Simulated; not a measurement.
`C[CH2][Al]([CH3])[OH]` + `[NH2][GeH3]` → `C[NH][GeH3]` + `[CH3][Al]([CH3])[OH]` at 700 K and 1 bar (substitution at a C–C bond).

Gas-phase electronic energies from the program, PBE0-D4/def2-TZVP geometries. CCSD(T)/CBS adds triple-zeta CCSD(T) − MP2 to the extrapolated MP2 energy (def2 sets, frozen cores). For Ge outer-core shells are correlated without core-valence functions, which leaves a few kJ/mol of doubt a bond. Scalar relativity is left out up to krypton. Each species was taken in one conformer, which may not be the lowest.

```tsv
species	CCSD(T)/CBS energy (Eh)	H − E (kJ/mol)	S (J/(mol·K))
`C[CH2][Al]([CH3])[OH]`	-436.84170	395.3	535.7
`[NH2][GeH3]`	-2133.81884	177.8	349.1
`C[NH][GeH3]`	-2173.06430	268.1	408.1
`[CH3][Al]([CH3])[OH]`	-397.58789	303.0	485.0
```

H − E and S are ideal-gas, rigid-rotor, harmonic terms from PBE0-D4/def2-TZVP, for one conformer and one mirror image of each species. 1 Eh = 2625.50 kJ/mol, R = 8.31446 J/(mol·K).

Problem. By hand: ΔE, ΔH, ΔS and ΔG.

Solution. ΔE = (-2173.06430) + (-397.58789) − (-436.84170) − (-2133.81884) = 0.00835 Eh = 21.9 kJ/mol. Δ(H − E) = 268.1 + 303.0 − 395.3 − 177.8 = -2.0, so ΔH = 19.9 kJ/mol. ΔS = 408.1 + 485.0 − 535.7 − 349.1 = 8.3 J/(mol·K). ΔG = 19.9 − 700 × (8.3)/1000 = 14.1 kJ/mol.

Problem. By hand: the equilibrium constant, and the temperature at which ΔG would vanish if ΔH and ΔS stayed fixed.

Solution. log₁₀ K = −ΔG/(RT ln 10) = -1.1. ΔG = 0 at ΔH/ΔS = 2398 K, though so small a ΔS makes that figure unsure.

The number of gas molecules stays the same, so ΔS is small and ΔH decides. A doubt of 5 kJ/mol in ΔE shifts log₁₀ K by 0.4 here. Other conformers and mirror images would add mixing entropy, several J/(mol·K) or more a flexible species. Modes under 60 cm⁻¹, often nearly free rotors, make the harmonic entropy too high. These are equilibria of isolated gas molecules and say nothing of rates. Largest T1 diagnostic: 0.011 (customary marks: 0.02 for closed shells, 0.045 for open ones).

Wall-clock times of runs on species here (7 to 14 atoms): PBE0-D4/def2-TZVP relaxation (4 runs), 9 s to 1.9 min each; PBE0-D4/def2-TZVP vibrational analysis (4 runs), 38 s to 4.7 min each. They ran on 2 to 4 threads (processor not recorded). The program was a development build.
